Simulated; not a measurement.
Consider the redistribution: `C[CH2][Al]([NH2])[CH](C)C` + `[NH2][GaH2]` → `C[CH2][Al]([NH2])[NH2]` + `C[CH](C)[GaH2]`.

Computed with an electronic-structure code on PBE0-D4/def2-TZVP structures; ΔE is electronic, products minus reactants. CCSD(T)/CBS is the MP2 limit (def2-TZVPP, def2-QZVPP) plus CCSD(T) − MP2 in def2-TZVPP, frozen cores. Functionals use def2-TZVPP. B3LYP here is the variant with VWN-RPA as its local correlation; programs differ in this. For Ga outer-core shells are correlated without core-valence functions, which leaves a few kJ/mol of doubt a bond. Scalar relativity is left out up to krypton. One conformer a species, not always the lowest.

Q: Is it downhill or uphill in electronic energy at CCSD(T)/CBS, and by how much? (Best estimate.)

A: The calculation gave: Downhill: ΔE = -29.6 kJ/mol.

Q: What do these levels give: CAM-B3LYP-D4, PBE-QIDH, BLYP, PBE0, B3LYP, SCS-MP2/def2-QZVPP? (An estimate is asked.)

A: Computed: CAM-B3LYP-D4 -27.1, PBE-QIDH -27.5, BLYP -25.1, PBE0 -26.1, B3LYP -28.0, SCS-MP2/def2-QZVPP -30.0 kJ/mol.

Largest T1 diagnostic among the species: 0.014.

At CCSD(T), def2-SVP lies +16.3 kJ/mol from the extrapolated value and def2-TZVPP +3.4 kJ/mol. In def2-TZVPP, CCSD(T) changes the Hartree–Fock value by +8.6 kJ/mol (the triples alone add +2.5 kJ/mol) and MP2 changes it by +7.3 kJ/mol.

Wall times of runs on species here (6 to 21 atoms): PBE0-D4/def2-TZVPP single point (4 runs), 0.45 to 31 s each on 3 to 4 threads, plus one NVIDIA H100 GPU for one of the runs; PBE0-D4/def2-TZVP vibrational analysis (3 runs), 11 s to 2.7 min each on 4 threads. They ran on AMD EPYC 9R45 or Arm Neoverse V2 (where recorded). Some hosts and some GPUs were shared, and the program was a development build.
